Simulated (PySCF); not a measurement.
Molecules (atom-mapped SMILES):
1. `[CH2:1]=[CH:2][CH2:3][O+:4]([CH3:5])[GaH3-:6]`
2. `[CH3:1][CH2:2][AsH2:3]`
3. `[CH2:1]=[CH:2][CH2:3]/[CH:4]=[CH:5]/[O:6][GeH3:7]`
4. `[CH3:1][NH2+:2][CH2:3][O:4][CH3:5]`
5. `[CH3:1][BH:2][O:3][CH3:4]`
6. `[GaH3-:1][O+:2]1[CH2:3][CH2:4][CH2:5][CH2:6]1`

Couplings at B3LYP/pcJ-1 (pcSseg-1 on atoms past Ar), PySCF 2.14, geometries PBE0-D3(BJ)/def2-SVP, gas phase, one conformer each, non-relativistic. The small spin–dipole term is missing from some H,H and C,H values.

Order these C–H bonds by ¹J(C,H), smallest first (hydrogens on one carbon that are equivalent are averaged).
A. molecule 3, H on C2
B. molecule 2, H on C1
C. molecule 5, H on C1
D. molecule 1, H on C2
E. molecule 2, H on C2
F. molecule 1, H on C5

Results:

C (125 Hz, methyl carbon bonded to B), B (133 Hz, methyl carbon), E (138 Hz, sp3 CH2 bonded to As), F (152 Hz, methyl carbon bonded to O), A (160 Hz, alkene CH), D (168 Hz, alkene CH).

One-bond C–H couplings grow with the s character of the carbon hybrid and with electronegative substituents on the carbon.

Timing: 6 timed runs behind this (inputs of 10 to 17 atoms) took 10 s to 1.8 min of wall time each (median 63 s), on one thread of Arm Neoverse V1 or Intel Xeon 6975P-C (where recorded). Some hosts were shared with other jobs, which can slow a run.
